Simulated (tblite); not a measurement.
Species: C4H8O2S.
Geometry (GFN2-xTB, Å), atoms numbered from 1 in this order:
```
atom  x, y, z in Å
C1     2.6456    0.4096   -0.0342
O2     2.0057   -0.8364    0.1313
C3     0.7156   -0.9180   -0.2289
C4    -0.0880    0.0150   -0.7200
S5    -1.7852   -0.4465   -1.1326
C6    -2.5314    0.4666    0.3023
O7    -1.9069   -1.8674   -0.8087
H8     3.6718    0.2713    0.3002
H9     2.1635    1.1837    0.5708
H10    2.6392    0.7180   -1.0840
H11    0.3225   -1.9153   -0.0651
H12    0.1748    1.0302   -0.9554
H13   -2.0889    0.1014    1.2221
H14   -3.5983    0.2697    0.2985
H15   -2.3443    1.5260    0.1705
```

All values are computed: GFN2-xTB (tblite) harmonic vibrations without scaling, gas phase. Errors from tens to a few hundred cm⁻¹ against measured bands are possible. One conformer, not necessarily the lowest.

Harmonic wavenumbers (cm⁻¹): 66.8, 96.5, 139.7, 162.3, 204.7, 226.7, 280.9, 323.9, 357.0, 452.4, 533.4, 652.5, 683.2, 779.4, 879.9, 881.1, 974.0, 980.8, 1116.3, 1122.7, 1134.5, 1167.8, 1184.9, 1276.9, 1280.5, 1398.0, 1437.8, 1452.5, 1463.7, 1477.7, 1677.5, 2940.7, 2955.2, 3035.9, 3045.9, 3053.5, 3066.4, 3074.3, 3126.2.

A = 5006, B = 1099, C = 996.5 MHz; mass 120.025 u (most abundant isotopes); point group C1, symmetry number 1.

**Question.** Zero-point energy?

**Answer.** ½Σν̃ = 25082 cm⁻¹ = 300.05 kJ/mol.

**Question.** What is S at 298.15 K and 1 bar for an ideal gas of classical rigid rotors and harmonic oscillators?

**Answer.** Translation 168.57, rotation 119.09, vibration 101.43: S = 389.1 J/(mol K).

**Question.** And Cp and H(298.15 K) − H(0)?

**Answer.** Cp = 138.49 J/(mol K), of which vibrations give 105.23 (their classical limit is 39 R = 324.3); H(298.15 K) − H(0) = 26.32 kJ/mol without the zero-point energy, 16.40 from vibrations.

**Question.** What must be added to the electronic energy to get the Gibbs energy at 298.15 K and 1 bar?

**Answer.** ZPE + [H(298.15 K) − H(0)] − T·S = 300.05 + 26.32 − 116.01 = 210.36 kJ/mol.

**Question.** Which modes carry the vibrational entropy at 298.15 K?

**Answer.** 66.8 cm⁻¹: 17.76; 96.5 cm⁻¹: 14.74; 139.7 cm⁻¹: 11.75; 162.3 cm⁻¹: 10.56; 204.7 cm⁻¹: 8.75; 226.7 cm⁻¹: 7.97 J/(mol K); the other 33 give 29.91 together.

**Question.** Blend soft modes into free rotors: weight 1/[1 + (100 cm⁻¹/ν̃)⁴] for the oscillator and the rest for a rotor with moment μB/(μ + B), μ = h/(8π²ν), B = 10⁻⁴⁴ kg m². What vibrational entropy results?

**Answer.** 96.33 J/(mol K) in place of 101.43, which changes −T·S at 298.15 K by +1.52 kJ/mol.

**Question.** How do the functions run with temperature in this model?

**Answer.** 
```
T (K)  S (J/(mol K))  Cp (J/(mol K))  H − H(0) (kJ/mol)  G − H(0) (kJ/mol)  ln q(vib)
  150          311.6            92.1               9.21             -37.52       2.24
  250          366.1           123.5              20.01             -71.50       4.51
  400          434.1           168.8              41.99            -131.65       7.81
  600          512.0           215.7              80.73            -226.46      12.00
  900          608.8           261.1             152.82            -395.10      17.78
```

q(vib) and H(0) count from the zero-point level.

Hindered rotation and anharmonicity are outside this model. Other conformers, if any are populated, would add a mixing term that is left out. The structure is chiral; the term R ln 2 for an equal mix with its mirror image is left out.

The GFN2-xTB harmonic vibrations run behind this (15 atoms in its input) took 0.35 s (wall time) on one thread of AMD EPYC 9R14. The host was shared, so the time is rough.
